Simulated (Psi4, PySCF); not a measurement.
The Psi4 input:
```
memory 2 GB

molecule mol {
0 1
  Al    1.642276    0.010345    0.004045
  Al   -1.642220   -0.010356   -0.014179
  Br   -0.011294    1.791732    0.000344
  H     2.309321    0.016102    1.384940
  H     2.311322    0.013001   -1.376158
  Br    0.011268   -1.791727    0.004384
  H    -2.324566   -0.013104    1.359229
  H    -2.295890   -0.016036   -1.401721
}

set basis def2-svp
set reference rhf
set scf_type pk
set puream true
set d_convergence 1e-8

energy('scf')
print_variables()
```

**Question.** Convert this to an input for PySCF.

**Answer.** Several could match; the one computed here: 
```python
from pyscf import gto, scf

mol = gto.Mole()
mol.atom = '''
    Al    1.64227648    0.01034477    0.00404485
    Al   -1.64222018   -0.01035584   -0.01417910
    Br   -0.01129434    1.79173184    0.00034362
    H     2.30932075    0.01610151    1.38494013
    H     2.31132164    0.01300120   -1.37615828
    Br    0.01126808   -1.79172667    0.00438368
    H    -2.32456560   -0.01310367    1.35922913
    H    -2.29588952   -0.01603586   -1.40172127
'''
mol.basis = 'def2-svp'
mol.verbose = 4
mol.build()

mf = scf.RHF(mol)
mf.kernel()
```

Both were run: Psi4 gave -5630.354347 Eh and PySCF -5630.354347 Eh, 0.000 mEh apart.
